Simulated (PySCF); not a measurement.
Two species compared at the same levels of theory.

First species: C4H12N (charge +1).
SMILES: `CCC[NH2+]C`

Second species: C6H12P (charge +1).
SMILES: `C=C(C)[PH2+]C1CC1`

Levels: CAM-B3LYP/def2-SVPD for HOMO energy, LUMO energy, HOMO–LUMO gap, static isotropic polarisability and electronic spatial extent ⟨r²⟩ about the centre of nuclear charge; TDDFT CAM-B3LYP/def2-SVPD for lowest singlet excitation; TDA CAM-B3LYP/def2-SVPD for lowest triplet excitation (Tamm–Dancoff); GFN2-xTB for rotational constant A and rotational constant C. Geometries: GFN2-xTB. All species are isolated and taken at one optimised geometry, non-relativistic unless stated. Electronic properties by PySCF.

The conformers computed, where there is a choice (atom-mapped SMILES and torsion angles):
- `[CH3:1][CH2:2][CH2:3][NH2+:4][CH3:5]`: C1–C2–C3–N4 180°, C2–C3–N4–C5 180°
- `[CH2:1]=[C:2]([CH3:3])[PH2+:4][CH:5]1[CH2:6][CH2:7]1`: C1–C2–P4–C5 3°, C2–P4–C5–C6 -152°

| property | column X | column Y |
| --- | --- | --- |
| HOMO energy | -13.86 eV | -15.33 eV |
| LUMO energy | -4.12 eV | -3.79 eV |
| HOMO–LUMO gap | 9.74 eV | 11.54 eV |
| lowest singlet excitation | 6.97 eV | 8.80 eV |
| lowest triplet excitation (Tamm–Dancoff) | 4.22 eV | 8.67 eV |
| static isotropic polarisability | 86.0 au | 54.3 au |
| electronic spatial extent ⟨r²⟩ about the centre of nuclear charge | 1150 bohr² | 672 bohr² |
| rotational constant A | 4.864 GHz | 17.282 GHz |
| rotational constant C | 1.064 GHz | 1.899 GHz |

(1) Which column belongs to which species?

(2) How does each property change from the first species to the second?

Results:

(1) Column X is the second species and column Y the first. The first has 17 atoms and 42 electrons, the second 19 and 62.

(2) HOMO energy +1.47 eV; LUMO energy -0.33 eV; HOMO–LUMO gap -1.80 eV; lowest singlet excitation -1.83 eV; lowest triplet excitation (Tamm–Dancoff) -4.45 eV; static isotropic polarisability +31.7 au; electronic spatial extent ⟨r²⟩ about the centre of nuclear charge +478 bohr²; rotational constant A -12.418 GHz; rotational constant C -0.835 GHz.

On the first: The 8 singlets span 8.80 to 10.32 eV, and their oscillator strengths add up to 0.21. S1 lies 2.74 eV below the HOMO–LUMO gap; its leading configuration is HOMO→LUMO, weight 0.88.

On the second: In wavenumbers S1 is 56200 cm⁻¹ (1 eV = 8065.54 cm⁻¹). The principal polarisabilities are 66.3, 89.4 and 102.3 au; their mean is the isotropic value.

Time and hardware: of two timed runs behind this (TDDFT CAM-B3LYP/def2-SVPD; inputs of 17 to 19 atoms), the shorter took 27 s of wall time and the longer 48 s, on one thread of Arm Neoverse V1 or Intel Xeon Platinum 8488C. The hosts were shared with other jobs.
